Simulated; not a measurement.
**Ligand exchange: C2H5FMg + C4H5F → C2H6Mg + C4H4F2**

Gas-phase species: C2H5FMg `C[CH2][Mg][F]`, singlet; C4H5F `FC1C=CC1`, singlet; C2H6Mg `C[CH2][MgH]`, singlet; C4H4F2 `FC1=CC(F)C1`, singlet. The partners trade F for H: Mg–F and C–H bonds give way to Mg–H and C–F.

Shapes, held fixed at every level: PBE0-D4/def2-TZVP. Programs: an electronic-structure code. The zero-point and thermal change to 298 K, harmonic and unscaled (PBE0-D4/def2-TZVP), is -12.3 kJ/mol.

| level | kind | ΔH(298 K) (kJ/mol) | less CCSD(T)/def2-TZVPP |
| --- | --- | --- | --- |
| SPW92/def2-TZVPP | LDA | +200.3 | -30.7 |
| r2SCAN-D4/def2-TZVPP | meta-GGA | +223.2 | -7.8 |
| B3LYP-D4/def2-TZVPP | global hybrid | +227.7 | -3.3 |
| r2SCAN0-D4/def2-TZVPP | global hybrid | +225.1 | -5.9 |
| B2PLYP/def2-TZVPP | double hybrid | +236.3 | +5.3 |
| CCSD(T)/def2-SVP | coupled cluster or CI | +237.3 | +6.3 |
| CCSD(T)/def2-TZVPP | coupled cluster or CI | +231.0 | 0.0 |

The highest level, CCSD(T)/def2-TZVPP, gives ΔH(298 K) = +231.0 kJ/mol; the levels span +200.3 to +237.3. The column of differences is taken from that level and isn't an error. No measured value is set beside it here. Outer-core shells of Mg are correlated, in sets that cover them unevenly. Sets without diffuse functions underbind ionic bonds of s-block metals.

Time and hardware: 32 timed runs behind this (inputs of 9 to 10 atoms) took 1 s to 3.6 min of wall time each (median 4.4 s), on 2 to 4 threads of AMD EPYC 7R13 or Arm Neoverse V2 (where recorded), plus one NVIDIA H100 GPU for one of the runs. Some hosts and some GPUs were shared with other jobs. The program was a development build.
